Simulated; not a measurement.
`OCN[SiH2]F`. The species carries charge 0 and has multiplicity 1.

Z-matrix (Å, degrees):
```
C
N 1 1.437
O 1 1.406 2 114.1
H 1 1.098 2 107.7 3 124.1
H 1 1.092 2 110.6 3 -118.0
Si 2 1.700 1 124.9 3 -97.5
H 2 1.009 1 113.3 3 64.6
H 3 0.962 1 108.2 2 58.5
F 6 1.607 2 113.3 1 73.0
H 6 1.480 2 108.6 1 -43.4
H 6 1.478 2 108.4 1 -168.5
```

What are the harmonic wavenumbers in cm⁻¹ at PBE0-D4/def2-TZVP (finite differences of forces, unscaled)? (Best estimate.)

Computed: 56, 92, 248, 309, 354, 439, 559, 658, 786, 811, 871, 934, 939, 1038, 1074, 1151, 1227, 1371, 1425, 1446, 1513, 2254, 2265, 3020, 3100, 3611, 3840.

Is this a minimum?

Yes, all 27 modes are real.

Give the ideal-gas thermochemistry at 298.15 K and 1 bar (rigid rotor, harmonic oscillator; point group C1, symmetry number 1).

Zero-point energy 211.7 kJ/mol; H(298) − E = 231.7 kJ/mol; entropy 341.4 J/(mol·K), of which translation 165.7, rotation 111.7, vibration 64.0; G(298) − E = 129.9 kJ/mol. Modes under 100 cm⁻¹ are hindered rotations or soft bends, so the harmonic entropy is rough.

And at 400, 500, 600, 800 and 1000 K?


```csv
T (K),H − E (kJ/mol),S (J/mol/K),G − E (kJ/mol)
400,243.3,374.8,93.4
500,256.9,404.9,54.4
600,272.1,432.6,12.5
800,306.5,481.9,-79.1
1000,344.7,524.5,-179.8
```

Wall-clock times of runs on this molecule (11 atoms): PBE0-D4/def2-TZVP relaxation, 33 s; PBE0-D4/def2-TZVP vibrational analysis, 4.8 min. They ran on 4 threads of Arm Neoverse V1 (where recorded). Some hosts were shared, and the program was a development build.
